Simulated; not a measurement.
Two isomers of C3H5BrO: A = `C[C@H]1O[C@@H]1Br`, B = `C=C(Br)CO`.

Program: an electronic-structure code. Geometries: PBE0-D4/def2-TZVP. ΔE: electronic, gas phase. CCSD(T)/CBS adds triple-zeta CCSD(T) − MP2 to the extrapolated MP2 energy (def2 sets, frozen cores). Functionals use def2-TZVPP. B3LYP here is the variant with VWN-RPA as its local correlation; programs differ in this. For Br outer-core shells are correlated without core-valence functions, which leaves a few kJ/mol of doubt a bond. Scalar relativity is left out up to krypton. Each species was taken in one conformer, which may not be the lowest.

(1) Which is lower in electronic energy at CCSD(T)/CBS, and by how much? (Estimate.)

(2) Give E(B) − E(A) in kcal/mol with PBE-D4, CCSD/def2-TZVPP, PBE0-D4, B3LYP-D4, B3LYP, ωB97M-V, MP2/def2-TZVPP. (Best estimate.)

(3) Does the order hold for the free energy at 298.15 K (harmonic terms from PBE0-D4)? (An estimate is asked.)

Largest T1 diagnostic: 0.010.

## Answers

(1) The calculation gave: B, by 8.6 kcal/mol.

(2) Computed: PBE-D4 -4.1, CCSD/def2-TZVPP -8.0, PBE0-D4 -4.3, B3LYP-D4 -8.3, B3LYP -7.4, ωB97M-V -6.4, MP2/def2-TZVPP -6.9. None reverses the order clearly.

(3) The calculation gave: Yes: G(B) − G(A) = -9.0 kcal/mol, for one conformer each.

Leaving LDA and LC-ωPBE aside and taking each functional with its dispersion term where it has one, the values, not all of them listed here, spread over 5.0 kcal/mol, from BHLYP-D4 to ωB97X-V. In def2-TZVPP, CCSD(T) changes the Hartree–Fock value by +1.5 kcal/mol (the triples alone add +0.0 kcal/mol) and MP2 changes it by +2.7 kcal/mol.

Wall-clock times of runs on species here (10 atoms): PBE-D4/def2-TZVPP single point (2 runs), 1.1 to 2.6 s each; BHLYP-D4/def2-TZVPP single point (2 runs), 1.2 to 3.4 s each; wB97M-V/def2-TZVPP single point (2 runs), 4.3 to 13 s each; CCSD(T)/def2-TZVPP single point (2 runs), 63 s to 3.9 min each. They ran on 4 threads of AMD EPYC 9R45 or Arm Neoverse V2. The hosts were shared, so the times are rough. The program was a development build.
